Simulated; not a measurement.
Consider the ligand exchange at a Ga–C bond: `CO[CH2][GaH][OH]` + NH₃ → `[NH2][GaH][OH]` + `COC`.

Program: an electronic-structure code. Geometries: PBE0-D4/def2-TZVP. ΔE: electronic, gas phase. CCSD(T)/CBS is the MP2 limit (def2-TZVPP, def2-QZVPP) plus CCSD(T) − MP2 in def2-TZVPP, frozen cores. This one scheme is used for every species. Functionals use def2-TZVPP. For Ga outer-core shells are correlated without core-valence functions, which leaves a few kJ/mol of doubt a bond. Scalar relativity is left out up to krypton. One conformer a species, not always the lowest.

`CO[CH2][GaH][OH]`:

Z-matrix (Å, degrees):
```
C
O 1 1.396
H 1 1.099 2 111.7
H 1 1.103 2 111.6 3 120.9
H 1 1.090 2 107.9 3 -119.9
C 2 1.409 1 112.2 3 -61.2
Ga 6 1.990 2 114.5 1 -71.1
H 6 1.100 2 111.3 1 54.5
H 6 1.094 2 106.9 1 170.3
O 7 1.795 6 112.5 2 174.4
H 7 1.569 6 130.1 2 -8.9
H 10 0.959 7 114.3 6 176.8
```

NH₃:

Cartesian coordinates in Å:
```
N 0.108 -0.259 -0.030
H -0.563 -0.043 -0.758
H -0.371 -0.152 0.856
H 0.826 0.454 -0.068
```

`[NH2][GaH][OH]`:

Z-matrix (Å, degrees):
```
N
Ga 1 1.813
H 1 1.005 2 123.2
H 1 1.005 2 124.9 3 180.0
O 2 1.789 1 117.7 3 -180.0
H 2 1.547 1 124.0 3 0.0
H 5 0.959 2 114.5 1 0.0
```

`COC`:

Z-matrix (Å, degrees):
```
C
O 1 1.399
H 1 1.090 2 107.7
H 1 1.100 2 111.6 3 119.4
H 1 1.100 2 111.6 3 -119.4
C 2 1.399 1 112.1 3 -180.0
H 6 1.100 2 111.6 1 60.6
H 6 1.090 2 107.7 1 -179.9
H 6 1.100 2 111.6 1 -60.5
```

```
          level  ΔE (kJ/mol)
           PBE0        -64.4
 MP2/def2-TZVPP        -70.0
CCSD/def2-TZVPP        -70.1
  MP2/CBS(def2)        -69.2
```

What does CCSD(T)/CBS give? (Estimate.)

Computed: -66.6 kJ/mol. The listed levels differ from it by 2.2, -3.4, -3.5, -2.6 kJ/mol.

Largest T1 diagnostic among the species: 0.014.

From PBE to PBE0 (25 % exact exchange), in def2-TZVPP and without D4, ΔE moves by −5.9 kJ/mol. The D4 term adds +5.3 kJ/mol with B3LYP and +3.1 kJ/mol with PBE0; it sums over pairs of atoms, weighted by their polarisabilities, and B3LYP, whose exchange is more repulsive, gets the larger term. In def2-TZVPP, CCSD(T) changes the Hartree–Fock value by +19.0 kJ/mol (the triples alone add +2.7 kJ/mol) and MP2 changes it by +16.4 kJ/mol.

B3LYP here is the variant with VWN-RPA as its local correlation; programs differ in this.

CCSD(T)/CBS has its own doubt, a few kJ/mol and more with outer-core shells, so smaller differences from it don't rank the levels.

Wall times of runs on species here (4 to 12 atoms): PBE0-D4/def2-TZVPP single point (4 runs), 0.46 to 3.7 s each on 2 to 4 threads; PBE0-D4/def2-TZVP relaxation (4 runs), 2.4 to 55 s each on 2 to 4 threads; CCSD(T)/def2-QZVPP single point, 10 s on 2 threads; MP2/def2-QZVPP single point (3 runs), 7 to 31 s each on 2 to 4 threads; CCSD(T)/def2-TZVPP single point (4 runs), 1.6 s to 5.6 min each on 2 to 4 threads; PBE0-D4/def2-TZVP vibrational analysis (3 runs), 7.5 to 56 s each on 2 to 4 threads. They ran on AMD EPYC 7R13 or Arm Neoverse V1 (where recorded). Some hosts were shared with other jobs. The program was a development build.
